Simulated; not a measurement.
Cr III, 22 electrons, occupied as [Ar] 3d3.5 4d0.5 (fractional occupations, a model configuration).

Method: Dirac Kohn-Sham, BP86, spin-unpolarised, spherical densities, finite nucleus; open shells fill j = l - 1/2 first; Fermi nuclear charge, rms radius 3.6452 fm; computed with a radial shooting solver on a logarithmic mesh with Libxc functionals.

Energy parts (hartree):
total: -1049.76653
kinetic: 1062.17351
electron-nucleus: -2485.91371
Hartree: 422.27353
exchange-correlation: -48.29987

Orbitals (lengths in bohr, moments of r in powers of bohr; r(max) is where P^2 peaks; r(90%) holds 90 % of the orbital's charge):
| orbital | occ. | eigenvalue (hartree) | r(90%) | r(max) | <r^4> | small-component weight |
|---|---|---|---|---|---|---|
| 1s1/2 | 2 | -217.1367 | 0.113 | 0.04160 | 0.00007586 | 7.43e-03 |
| 2s1/2 | 2 | -25.51476 | 0.455 | 0.2435 | 0.01806 | 1.33e-03 |
| 2p1/2 | 2 | -21.81232 | 0.424 | 0.1961 | 0.01379 | 1.31e-03 |
| 2p3/2 | 4 | -21.49443 | 0.428 | 0.1984 | 0.01432 | 1.29e-03 |
| 3s1/2 | 2 | -3.68281 | 1.34 | 0.7744 | 1.366 | 2.85e-04 |
| 3p1/2 | 2 | -2.65055 | 1.45 | 0.7893 | 1.891 | 2.50e-04 |
| 3p3/2 | 4 | -2.61197 | 1.46 | 0.7961 | 1.958 | 2.47e-04 |
| 3d3/2 | 3.5 | -1.00809 | 1.97 | 0.8056 | 6.871 | 1.59e-04 |
| 3d5/2 | 0 | -1.00434 | 1.98 | 0.8078 | 6.953 | 1.58e-04 |
| 4s1/2 | 0 | -0.76099 | 3.86 | 2.281 | 93.59 | 4.57e-05 |
| 4p1/2 | 0 | -0.56358 | 4.62 | 2.687 | 189.5 | 3.34e-05 |
| 4p3/2 | 0 | -0.55990 | 4.65 | 2.708 | 194.2 | 3.30e-05 |
| 4d3/2 | 0.5 | -0.32048 | 6.71 | 4.155 | 848.3 | 1.87e-05 |
| 4d5/2 | 0 | -0.32017 | 6.71 | 4.161 | 851.5 | 1.87e-05 |

The highest occupied level is 4d3/2 at -8.721 eV. The configuration is held as typed, so some empty levels lie below it. The density falls to 0.001 e/bohr^3 at r = 3.49 bohr.

The calculation behind this took 0.14 s of wall time on one thread (processor not recorded).
